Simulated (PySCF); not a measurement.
Compound: Mo(CO)6, C6MoO6 (singlet state).
Bonds: Mo1–C2, Mo1–C4, Mo1–C6, Mo1–C8, Mo1–C10, Mo1–C12, C2–O3, C4–O5, C6–O7, C8–O9, C10–O11, C12–O13.

Computed by this run: PySCF 2.14.0, PBE0-D3(BJ)/def2-SVP geometry optimisation, gas phase, def2 core potentials past Kr; density fitting, grid level 1; the optimiser is geomeTRIC in internal coordinates, started from a GFN2-xTB structure with every atom displaced at random (about 0.03 Å).

Step 1: E = -20328.9920 eV
```
atom  x, y, z in Å  |  force x, y, z in eV/Å
Mo1     0.0392   -0.0367   -0.0024   -0.363   1.606  -0.111
C2      0.0251   -0.0313    2.0347   -0.209  -0.153  -0.340
O3      0.0084   -0.0289    3.1709    0.054   0.047   0.631
C4      0.0300    0.0300   -2.0513   -0.234  -0.402  -0.563
O5     -0.0732    0.0363   -3.1913    0.209   0.133   0.416
C6      2.0502    0.0007    0.0685    1.666  -0.324  -0.055
O7      3.2013   -0.0138    0.1023   -1.006   0.143  -0.004
C8     -2.0085    0.0024   -0.0750   -1.156  -0.393   0.351
O9     -3.1578    0.0037   -0.0568    0.967   0.121  -0.161
C10    -0.0222    2.0429    0.0051    0.185  -0.469  -0.018
O11    -0.0474    3.1799    0.0048   -0.059   0.267   0.020
C12     0.0269   -2.0510    0.0163   -0.120   0.079  -0.265
O13    -0.0413   -3.1861   -0.0037    0.066  -0.655   0.098
```

Step 2: E = -20329.0377 eV
```
atom  x, y, z in Å  |  force x, y, z in eV/Å
Mo1     0.0347   -0.0161    0.0048   -0.321   0.302  -0.160
C2     -0.1127    0.0048    2.0519    0.439  -0.104   0.163
O3     -0.1890    0.0258    3.1916   -0.107   0.013  -0.139
C4      0.0815   -0.0045   -2.0512   -0.285  -0.008   0.249
O5      0.0479    0.0011   -3.1902    0.110   0.008  -0.202
C6      2.0816    0.0172   -0.0571   -0.113  -0.132   0.394
O7      3.2206    0.0291   -0.0921    0.215   0.040  -0.099
C8     -2.0235   -0.0328    0.0154    0.623   0.035  -0.104
O9     -3.1595   -0.0354    0.0469   -0.566  -0.014  -0.015
C10     0.0341    2.0407    0.0525   -0.040  -0.181  -0.131
O11     0.0304    3.1802    0.0789    0.011   0.146   0.037
C12     0.0163   -2.0597   -0.0081   -0.030  -0.356  -0.015
O13    -0.0317   -3.2025   -0.0213    0.062   0.250   0.021
```

Question: Estimate the geometry and energy of step 3. (The exact step hangs on the optimiser's Hessian estimate; all steps are aligned on step 2, rigid shifts and turns removed.)

Answer: E = -20329.0747 eV, largest force 0.485 eV/Å
```
atom  x, y, z in Å  |  force x, y, z in eV/Å
Mo1     0.0160   -0.0009   -0.0047    0.030  -0.271   0.084
C2     -0.0085   -0.0176    2.0476   -0.053   0.094   0.178
O3     -0.0260   -0.0140    3.1905    0.013  -0.038  -0.192
C4      0.0065    0.0119   -2.0579    0.009   0.056   0.179
O5     -0.0330    0.0272   -3.1969    0.032  -0.022  -0.185
C6      2.0719   -0.0052    0.0464   -0.382   0.084  -0.132
O7      3.2099   -0.0026    0.0656    0.349  -0.029   0.046
C8     -2.0384   -0.0190   -0.0418    0.466   0.110   0.077
O9     -3.1759   -0.0170   -0.0503   -0.433  -0.043  -0.030
C10     0.0070    2.0443    0.0119   -0.020   0.065   0.002
O11    -0.0031    3.1853    0.0266    0.010   0.055  -0.004
C12     0.0146   -2.0505   -0.0081   -0.071  -0.324  -0.026
O13    -0.0102   -3.1939   -0.0067    0.049   0.264   0.003
```

The energy changes by -0.0370 eV. The first-order estimate −F·Δx gives -0.0920 eV and the mean of the old and new forces, exact on a quadratic surface, -0.0362 eV. The step makes an angle of 79° with the force vector and moves no atom by more than 0.168 Å.

The cost below is that of the whole optimisation. The run took 3.3 min wall, 4.5 min CPU on an Arm Neoverse V1 with 2 threads, shared host with 32 logical CPUs at a one-minute load of 22, and the process peaked at 0.99 GiB of memory.
